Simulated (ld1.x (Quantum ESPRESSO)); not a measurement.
## Pseudopotential generation for neptunium (Np): TM, PBE, fully relativistic.

Input for ld1.x (Quantum ESPRESSO) 7.5:

```
&input
   title='Np', zed=93., rel=2, dft='PBE', iswitch=3,
   config='[Rn] 5f4 6d1 7s2 7p0', rel_dist='average',
   nld=7, rlderiv=4.45, eminld=-2.0, emaxld=5.0, deld=0.02
 /
 &inputp
   pseudotype=2, tm=.true., lloc=2,
   nlcc=.true.,
   file_pseudopw='Np.UPF', file_wfcaegen='ae.wfc', file_wfcncgen='nc.wfc', file_beta='beta', file_chi='chi'
 /
4
7S  1  0   2.00   0.00  3.70  3.70  0.0
7P  2  1   0.00   0.00  4.10  4.10  0.0
5F  4  3   4.00   0.00  1.35  1.35  0.0
6D  3  2   1.00   0.00  2.50  2.50  0.0
 &test
   configts(1)='5f4 6d1 7s2 7p0'
 /
```

Command:

```bash
ld1.x < Np.in > Np.out
```

Output (shortened: banner, matrices, multipoles, cross overlaps and the repeated all-electron block are left out):

```
Program LD1 v.7.5
 classical turning point too close to mesh           7           0          -1
 classical turning point too close to mesh           7           1           1
 classical turning point too close to mesh           7           1          -2
     --------------------------- All-electron run ----------------------------

     Np
     dirac relativistic calculation

     atomic number is 93.00
     dft =PBE   lsd =0 sic =0 latt =0  beta=0.20 tr2=1.0E-14
     Exchange-correlation= PBE
                           (   1   4   3   4   0   0   0)
     mesh =1293 r(mesh) = 101.23054 a.u. xmin = -7.00 dx = 0.01250
     1 Ry =  13.60569312 eV, c = 137.03599908

     n l j   nl                  e(Ry)          e(Ha)          e(eV)
     Spin orbit split results
     1 0 0.5 1S 1( 2.00)     -8741.8613     -4370.9306   -118939.0816
     2 0 0.5 2S 1( 2.00)     -1639.3052      -819.6526    -22303.8835
     2 1 0.5 2P 1( 2.00)     -1580.7629      -790.3815    -21507.3755
     2 1 1.5 2P 1( 4.00)     -1283.6701      -641.8351    -17465.2220
     3 0 0.5 3S 1( 2.00)      -415.3137      -207.6568     -5650.6302
     3 1 0.5 3P 1( 2.00)      -388.8109      -194.4054     -5290.0417
     3 1 1.5 3P 1( 4.00)      -320.1555      -160.0778     -4355.9381
     4 0 0.5 4S 1( 2.00)      -106.5722       -53.2861     -1449.9890
     4 1 0.5 4P 1( 2.00)       -94.6126       -47.3063     -1287.2698
     4 1 1.5 4P 1( 4.00)       -76.6156       -38.3078     -1042.4077
     3 2 1.5 3D 1( 4.00)      -278.5772      -139.2886     -3790.2355
     3 2 2.5 3D 1( 6.00)      -264.7421      -132.3710     -3601.9994
     5 0 0.5 5S 1( 2.00)       -23.8440       -11.9220      -324.4137
     5 1 0.5 5P 1( 2.00)       -19.1708        -9.5854      -260.8323
     5 1 1.5 5P 1( 4.00)       -14.8560        -7.4280      -202.1262
     4 2 1.5 4D 1( 4.00)       -57.6873       -28.8437      -784.8760
     4 2 2.5 4D 1( 6.00)       -54.3910       -27.1955      -740.0268
     6 0 0.5 6S 1( 2.00)        -3.6516        -1.8258       -49.6832
     5 2 1.5 5D 1( 4.00)        -8.0364        -4.0182      -109.3406
     5 2 2.5 5D 1( 6.00)        -7.3946        -3.6973      -100.6083
     4 3 2.5 4F 1( 6.00)       -29.5060       -14.7530      -401.4501
     4 3 3.5 4F 1( 8.00)       -28.6390       -14.3195      -389.6528
     6 1 0.5 6P 1( 2.00)        -2.2949        -1.1475       -31.2243
     6 1 1.5 6P 1( 4.00)        -1.5905        -0.7953       -21.6401
     5 3 2.5 5F 1( 1.71)        -0.3447        -0.1723        -4.6893
     5 3 3.5 5F 1( 2.29)        -0.2738        -0.1369        -3.7259
     6 2 1.5 6D 1( 0.40)        -0.1904        -0.0952        -2.5899
     6 2 2.5 6D 1( 0.60)        -0.1525        -0.0762        -2.0747
     7 0 0.5 7S 1( 2.00)        -0.3170        -0.1585        -4.3127
     7 1 0.5 7P 1( 0.00)        -0.1173        -0.0587        -1.5965
     7 1 1.5 7P 1( 0.00)        -0.0742        -0.0371        -1.0097
     Averaged results
     1 0     1S 1( 2.00)     -8741.8613     -4370.9306   -118939.0816
     2 0     2S 1( 2.00)     -1639.3052      -819.6526    -22303.8835
     2 1     2P 1( 6.00)     -1382.7011      -691.3505    -18812.6065
     3 0     3S 1( 2.00)      -415.3137      -207.6568     -5650.6302
     3 1     3P 1( 6.00)      -343.0407      -171.5203     -4667.3060
     4 0     4S 1( 2.00)      -106.5722       -53.2861     -1449.9890
     4 1     4P 1( 6.00)       -82.6146       -41.3073     -1124.0284
     3 2     3D 1(10.00)      -270.2761      -135.1381     -3677.2938
     5 0     5S 1( 2.00)       -23.8440       -11.9220      -324.4137
     5 1     5P 1( 6.00)       -16.2943        -8.1471      -221.6949
     4 2     4D 1(10.00)       -55.7095       -27.8548      -757.9664
     6 0     6S 1( 2.00)        -3.6516        -1.8258       -49.6832
     5 2     5D 1(10.00)        -7.6513        -3.8256      -104.1012
     4 3     4F 1(14.00)       -29.0106       -14.5053      -394.7088
     6 1     6P 1( 6.00)        -1.8253        -0.9127       -24.8348
     5 3     5F 1( 4.00)        -0.3042        -0.1521        -4.1388
     6 2     6D 1( 1.00)        -0.1676        -0.0838        -2.2808
     7 0     7S 1( 2.00)        -0.3170        -0.1585        -4.3127
     7 1     7P 1( 0.00)        -0.0886        -0.0443        -1.2053

     final scf error:  8.6E-15 reached in  29 iterations

     Etot =  -57758.851730 Ry,  -28879.425865 Ha, -785849.211769 eV

     Ekin =   71328.295917 Ry,   35664.147958 Ha,  970470.905229 eV
     Encl = -149606.588841 Ry,  -74803.294420 Ha,-2035501.336945 eV
     Eh   =   21496.213304 Ry,   10748.106652 Ha,  292470.881526 eV
     Exc  =    -976.772110 Ry,    -488.386055 Ha,  -13289.661580 eV

     normalization and overlap integrals

     s(1S/1S) =  1.000000  <r> =   0.0134  <r2> =    0.0003  r(max) =   0.0080
     s(2S/2S) =  1.000000  <r> =   0.0555  <r2> =    0.0037  r(max) =   0.0476
     s(2P/2P) =  1.000000  <r> =   0.0449  <r2> =    0.0026  r(max) =   0.0344
     s(2P/2P) =  1.000000  <r> =   0.0553  <r2> =    0.0037  r(max) =   0.0431
     s(3S/3S) =  1.000000  <r> =   0.1447  <r2> =    0.0241  r(max) =   0.1343
     s(3P/3P) =  1.000000  <r> =   0.1359  <r2> =    0.0217  r(max) =   0.1246
     s(3P/3P) =  1.000000  <r> =   0.1546  <r2> =    0.0278  r(max) =   0.1430
     s(4S/4S) =  1.000000  <r> =   0.3143  <r2> =    0.1117  r(max) =   0.2989
     s(4P/4P) =  1.000000  <r> =   0.3126  <r2> =    0.1113  r(max) =   0.2952
     s(4P/4P) =  1.000000  <r> =   0.3493  <r2> =    0.1386  r(max) =   0.3304
     s(3D/3D) =  1.000000  <r> =   0.1332  <r2> =    0.0208  r(max) =   0.1100
     s(3D/3D) =  1.000000  <r> =   0.1387  <r2> =    0.0224  r(max) =   0.1142
     s(5S/5S) =  1.000000  <r> =   0.6533  <r2> =    0.4772  r(max) =   0.6249
     s(5P/5P) =  1.000000  <r> =   0.6790  <r2> =    0.5178  r(max) =   0.6408
     s(5P/5P) =  1.000000  <r> =   0.7581  <r2> =    0.6450  r(max) =   0.7081
     s(4D/4D) =  1.000000  <r> =   0.3456  <r2> =    0.1377  r(max) =   0.3182
     s(4D/4D) =  1.000000  <r> =   0.3566  <r2> =    0.1463  r(max) =   0.3262
     s(6S/6S) =  1.000000  <r> =   1.4392  <r2> =    2.3140  r(max) =   1.3230
     s(5D/5D) =  1.000000  <r> =   0.8465  <r2> =    0.8138  r(max) =   0.7633
     s(5D/5D) =  1.000000  <r> =   0.8744  <r2> =    0.8684  r(max) =   0.7925
     s(4F/4F) =  1.000000  <r> =   0.3448  <r2> =    0.1392  r(max) =   0.2773
     s(4F/4F) =  1.000000  <r> =   0.3502  <r2> =    0.1434  r(max) =   0.2843
     s(6P/6P) =  1.000000  <r> =   1.6098  <r2> =    2.9147  r(max) =   1.4440
     s(6P/6P) =  1.000000  <r> =   1.8544  <r2> =    3.8783  r(max) =   1.6362
     s(5F/5F) =  1.000000  <r> =   1.3924  <r2> =    2.4317  r(max) =   1.0049
     s(5F/5F) =  1.000000  <r> =   1.4427  <r2> =    2.6375  r(max) =   1.0304
     s(6D/6D) =  1.000000  <r> =   3.1181  <r2> =   11.7137  r(max) =   2.2931
     s(6D/6D) =  1.000000  <r> =   3.3590  <r2> =   13.6778  r(max) =   2.4410
     s(7S/7S) =  1.000000  <r> =   4.0018  <r2> =   18.1301  r(max) =   3.4209
     s(7P/7P) =  1.000000  <r> =   5.3542  <r2> =   32.9943  r(max) =   4.3925
     s(7P/7P) =  1.000000  <r> =   6.3542  <r2> =   46.5457  r(max) =   5.1676

     ------------------------ End of All-electron run ------------------------

     --------------------- Generating NC pseudopotential ---------------------

      Generating local pot.: lloc=2, j= 1.50, matching radius rcloc =   2.5000

      Generating local pot.: lloc=2, j= 2.50, matching radius rcloc =   2.5000

      Computing core charge for nlcc:

       r > 2.29 : true rho core
       r < 2.29 : rho core = a sin(br)/r    a=   2.34  b=   1.16

      Integrated core pseudo-charge :   6.07

     Fully relativistic calculation: |psi|^2

     Wfc 7S LC norm =  0.99996307 SC norm =  0.00003610 missing  0.00000083

     Wfc 7P LC norm =  0.99998084 SC norm =  0.00001908 missing  0.00000008

     Wfc 7P LC norm =  0.99998651 SC norm =  0.00001190 missing  0.00000159

     Wfc 5F LC norm =  0.99967328 SC norm =  0.00032672 missing  0.00000000

     Wfc 5F LC norm =  0.99969016 SC norm =  0.00030979 missing  0.00000005

      Wfc   7S  rcut= 3.734  Using Troullier-Martins method

      Wfc   7P  rcut= 4.126  Using Troullier-Martins method

      Wfc   7P  rcut= 4.126  Using Troullier-Martins method

      Wfc   5F  rcut= 1.340  Using Troullier-Martins method

      Wfc   5F  rcut= 1.340  Using Troullier-Martins method

     ------------------- End of pseudopotential generation -------------------

 classical turning point too close to mesh           7           0          -1
 classical turning point too close to mesh           7           1           1
 classical turning point too close to mesh           7           1          -2
     Computing logarithmic derivative in   4.47573
     Computing logarithmic derivative in   4.47573
     Computing the partial wave expansion
     R is outside the sphere for l=    0 j= 0.50
     R is outside the sphere for l=    1 j= 0.50
     R is outside the sphere for l=    1 j= 1.50
       no projector for channel:   2
       no projector for channel:   2
     R is outside the sphere for l=    3 j= 2.50
     R is outside the sphere for l=    3 j= 3.50

     ---------------------- Testing the pseudopotential ----------------------

     Np
     dirac relativistic calculation

     atomic number is 93.00   valence charge is  7.00
     dft =PBE   lsd =0 sic =0 latt =0  beta=0.20 tr2=1.0E-14
     mesh =1293 r(mesh) = 101.23054 xmin = -7.00 dx = 0.01250

     n l  j  nl             e AE (Ry)       e PS (Ry)    De AE-PS (Ry)
     4 3 2.5 5F   1( 1.71)       -0.34465       -0.34452       -0.00014
     4 3 3.5 5F   1( 2.29)       -0.27385       -0.27386        0.00001
     3 2 1.5 6D   1( 0.40)       -0.19035       -0.16656       -0.02379  !
     3 2 2.5 6D   1( 0.60)       -0.15248       -0.16656        0.01407  !
     1 0 0.5 7S   1( 2.00)       -0.31698       -0.31698        0.00000
     2 1 0.5 7P   1( 0.00)       -0.11734       -0.11734       -0.00000
     2 1 1.5 7P   1( 0.00)       -0.07421       -0.07421       -0.00000

     eps = 5.6E-15  iter = 17

     Etot =  -57758.851730 Ry,  -28879.425865 Ha, -785849.211769 eV
     Etotps =   -25.616258 Ry,     -12.808129 Ha,    -348.526948 eV

     Ekin =      49.278833 Ry,      24.639417 Ha,     670.472683 eV
     Encl =     -48.598266 Ry,     -24.299133 Ha,    -661.213097 eV
     Ehrt =      19.721849 Ry,       9.860924 Ha,     268.329419 eV
     Ecxc =     -10.950365 Ry,      -5.475182 Ha,    -148.987304 eV
     (Ecc =      -4.604220 Ry,      -2.302110 Ha,     -62.643609 eV)
     Epseu=     -35.068309 Ry,     -17.534154 Ha,    -477.128649 eV

     ---------------------- End of pseudopotential test ----------------------
```

Note: ghost state, extra bound levels that the all-electron valence spectrum of the same l lacks: s at -4.7 eV. A true bound ghost makes a file unfit for plane-wave use. The potential misses its own reference levels by up to 0.3 eV.

Generation and configuration tests took about 3.3 s on one core of a shared server CPU.

Transferability test of the new file with ld1.x, input:

```
&input
   title='Np', zed=93., rel=2, dft='PBE', iswitch=2,
   config='[Rn] 5f4 6d1 7s2 7p0', rel_dist='average'
 /
 &test
   file_pseudo='Np.UPF', nconf=8,
   configts(1)='5f4 6d1 7s2 7p0',
   configts(2)='5f4 6d1 7s1 7p0',
   configts(3)='5f4 6d1 7s0 7p0',
   configts(4)='5f4 6d0 7s0 7p0',
   configts(5)='5f4 6d1 7s1 7p1',
   configts(6)='5f5 6d1 7s0 7p0',
   configts(7)='5f4 6d0 7s2 7p0',
   configts(8)='5f4 6d2 7s0 7p0'
 /
```

```bash
ld1.x < Np.test.in > Np.test.out
```

Pseudopotential blocks of its output, shortened (energy terms left out; the distinct warnings before each block abridged to one line each):

```
     ---------------------- Testing the pseudopotential ----------------------

     n l  j  nl             e AE (Ry)       e PS (Ry)    De AE-PS (Ry)
     4 3 2.5 5F   1( 1.71)       -0.34465       -0.34452       -0.00014
     4 3 3.5 5F   1( 2.29)       -0.27385       -0.27386        0.00001
     3 2 1.5 6D   1( 0.40)       -0.19035       -0.16656       -0.02379  !
     3 2 2.5 6D   1( 0.60)       -0.15248       -0.16656        0.01407  !
     1 0 0.5 7S   1( 2.00)       -0.31698       -0.31698        0.00000
     2 1 0.5 7P   1( 0.00)       -0.11734       -0.11734       -0.00000
     2 1 1.5 7P   1( 0.00)       -0.07421       -0.07421        0.00000

     eps = 7.5E-15  iter = 16

     Etot =  -57758.851730 Ry,  -28879.425865 Ha, -785849.211770 eV
     Etotps =   -25.616259 Ry,     -12.808129 Ha,    -348.526954 eV

     ---------------------- End of pseudopotential test ----------------------

          BEWARE! Errors in PS-KS equations
     Warning: n=1, l=0 expected 0 nodes, found 1
     Warning: n=2, l=1 expected 0 nodes, found 1
     Warning: n=4, l=3 expected 0 nodes, found 1
     ---------------------- Testing the pseudopotential ----------------------

     n l  j  nl             e AE (Ry)       e PS (Ry)    De AE-PS (Ry)
     4 3 2.5 5F   1( 1.71)       -0.79533       -1.31612        0.52079  !
     4 3 3.5 5F   1( 2.29)       -0.72408       -1.24462        0.52055  !
     3 2 1.5 6D   1( 0.40)       -0.60788       -1.05649        0.44861  !
     3 2 2.5 6D   1( 0.60)       -0.56248       -1.05649        0.49401  !
     1 0 0.5 7S   1( 1.00)       -0.69435       -0.69435        0.00000
     2 1 0.5 7P   1( 0.00)       -0.44987       -0.58483        0.13496  !
     2 1 1.5 7P   1( 0.00)       -0.37859       -0.37859        0.00000

     eps = 6.0E-15  iter = 30

     Etot =  -57758.349995 Ry,  -28879.174997 Ha, -785842.385318 eV
     Etotps =   -24.903443 Ry,     -12.451722 Ha,    -338.828605 eV
     dEtot_ae =       0.501735 Ry
     dEtot_ps =       0.712815 Ry,   Delta E=      -0.211081 Ry

     ---------------------- End of pseudopotential test ----------------------

          ---------------------- Testing the pseudopotential ----------------------

     n l  j  nl             e AE (Ry)       e PS (Ry)    De AE-PS (Ry)
     4 3 2.5 5F   1( 1.71)       -1.31493       -1.31612        0.00119
     4 3 3.5 5F   1( 2.29)       -1.24293       -1.24462        0.00169
     3 2 1.5 6D   1( 0.40)       -1.08233       -1.05649       -0.02584  !
     3 2 2.5 6D   1( 0.60)       -1.02950       -1.05649        0.02698  !
     1 0 0.5 7S   1( 0.00)       -1.11385       -1.11385        0.00000
     2 1 0.5 7P   1( 0.00)       -0.82701       -0.83759        0.01058  !
     2 1 1.5 7P   1( 0.00)       -0.72775       -0.89387        0.16611  !

     eps = 1.8E-16  iter =  7

     Etot =  -57757.449248 Ry,  -28878.724624 Ha, -785830.130037 eV
     Etotps =   -24.209094 Ry,     -12.104547 Ha,    -329.381501 eV
     dEtot_ae =       1.402481 Ry
     dEtot_ps =       1.407165 Ry,   Delta E=      -0.004683 Ry

     ---------------------- End of pseudopotential test ----------------------

          ---------------------- Testing the pseudopotential ----------------------

     n l  j  nl             e AE (Ry)       e PS (Ry)    De AE-PS (Ry)
     4 3 2.5 5F   1( 1.71)       -2.01559       -2.05332        0.03773  !
     4 3 3.5 5F   1( 2.29)       -1.94186       -1.97959        0.03774  !
     3 2 1.5 6D   1( 0.00)       -1.69027       -1.67771       -0.01256  !
     3 2 2.5 6D   1( 0.00)       -1.62674       -1.67771        0.05097  !
     1 0 0.5 7S   1( 0.00)       -1.63060       -1.63060        0.00000
     2 1 0.5 7P   1( 0.00)       -1.28905       -1.35010        0.06105  !
     2 1 1.5 7P   1( 0.00)       -1.15125       -1.15125        0.00000

     eps = 1.3E-17  iter =  7

     Etot =  -57756.102872 Ry,  -28878.051436 Ha, -785811.811651 eV
     Etotps =   -22.848156 Ry,     -11.424078 Ha,    -310.865001 eV
     dEtot_ae =       2.748858 Ry
     dEtot_ps =       2.768102 Ry,   Delta E=      -0.019244 Ry

     ---------------------- End of pseudopotential test ----------------------

          BEWARE! Errors in PS-KS equations
     ---------------------- Testing the pseudopotential ----------------------

     n l  j  nl             e AE (Ry)       e PS (Ry)    De AE-PS (Ry)
     4 3 2.5 5F   1( 1.71)       -0.44556       -0.00198       -0.44358  !
     4 3 3.5 5F   1( 2.29)       -0.37443       -0.00141       -0.37303  !
     3 2 1.5 6D   1( 0.40)       -0.27067       -0.00000       -0.27067  !
     3 2 2.5 6D   1( 0.60)       -0.22923       -0.00000       -0.22923  !
     1 0 0.5 7S   1( 1.00)       -0.37940       -0.37940        0.00000
     2 1 0.5 7P   1( 0.33)       -0.16851       -0.11215       -0.05635  !
     2 1 1.5 7P   1( 0.67)       -0.11962       -0.04724       -0.07238  !

     eps = 8.1E-15  iter = 52

     Etot =  -57758.615714 Ry,  -28879.307857 Ha, -785846.000618 eV
     Etotps =    -5.197942 Ry,      -2.598971 Ha,     -70.721606 eV
     dEtot_ae =       0.236015 Ry
     dEtot_ps =      20.418316 Ry,   Delta E=     -20.182301 Ry

     ---------------------- End of pseudopotential test ----------------------

          ---------------------- Testing the pseudopotential ----------------------

     n l  j  nl             e AE (Ry)       e PS (Ry)    De AE-PS (Ry)
     4 3 2.5 5F   1( 2.14)       -0.49941       -0.45031       -0.04911  !
     4 3 3.5 5F   1( 2.86)       -0.43500       -0.38879       -0.04620  !
     3 2 1.5 6D   1( 0.40)       -0.47879       -0.45514       -0.02365  !
     3 2 2.5 6D   1( 0.60)       -0.44317       -0.45514        0.01197  !
     1 0 0.5 7S   1( 0.00)       -0.61112       -0.61112        0.00000
     2 1 0.5 7P   1( 0.00)       -0.39269       -0.40244        0.00975  !
     2 1 1.5 7P   1( 0.00)       -0.33408       -0.34362        0.00954  !

     eps = 1.7E-15  iter = 11

     Etot =  -57758.300805 Ry,  -28879.150403 Ha, -785841.716061 eV
     Etotps =   -25.029736 Ry,     -12.514868 Ha,    -340.546902 eV
     dEtot_ae =       0.550924 Ry
     dEtot_ps =       0.586523 Ry,   Delta E=      -0.035599 Ry

     ---------------------- End of pseudopotential test ----------------------

          BEWARE! Errors in PS-KS equations
     ---------------------- Testing the pseudopotential ----------------------

     n l  j  nl             e AE (Ry)       e PS (Ry)    De AE-PS (Ry)
     4 3 2.5 5F   1( 1.71)       -0.89158       -1.15682        0.26524  !
     4 3 3.5 5F   1( 2.29)       -0.81965       -1.08390        0.26425  !
     3 2 1.5 6D   1( 0.00)       -0.67157       -0.87304        0.20147  !
     3 2 2.5 6D   1( 0.00)       -0.62301       -0.80991        0.18690  !
     1 0 0.5 7S   1( 2.00)       -0.74020       -0.74020        0.00000
     2 1 0.5 7P   1( 0.00)       -0.48429       -0.48429        0.00000
     2 1 1.5 7P   1( 0.00)       -0.40600       -0.40600        0.00000

     eps = 2.5E-26  iter =  6

     Etot =  -57758.455856 Ry,  -28879.227928 Ha, -785843.825632 eV
     Etotps =   -10.545226 Ry,      -5.272613 Ha,    -143.475104 eV
     dEtot_ae =       0.395874 Ry
     dEtot_ps =      15.071033 Ry,   Delta E=     -14.675159 Ry

     ---------------------- End of pseudopotential test ----------------------

          ---------------------- Testing the pseudopotential ----------------------

     n l  j  nl             e AE (Ry)       e PS (Ry)    De AE-PS (Ry)
     4 3 2.5 5F   1( 1.71)       -0.70779       -0.69157       -0.01622  !
     4 3 3.5 5F   1( 2.29)       -0.63714       -0.62174       -0.01541  !
     3 2 1.5 6D   1( 0.80)       -0.54933       -0.52204       -0.02729  !
     3 2 2.5 6D   1( 1.20)       -0.50695       -0.52204        0.01509  !
     1 0 0.5 7S   1( 0.00)       -0.65202       -0.65202        0.00000
     2 1 0.5 7P   1( 0.00)       -0.41846       -0.42130        0.00284
     2 1 1.5 7P   1( 0.00)       -0.35352       -0.35820        0.00468

     eps = 4.4E-17  iter =  9

     Etot =  -57758.228965 Ry,  -28879.114483 Ha, -785840.738626 eV
     Etotps =   -24.989892 Ry,     -12.494946 Ha,    -340.004808 eV
     dEtot_ae =       0.622765 Ry
     dEtot_ps =       0.626366 Ry,   Delta E=      -0.003602 Ry

     ---------------------- End of pseudopotential test ----------------------
```
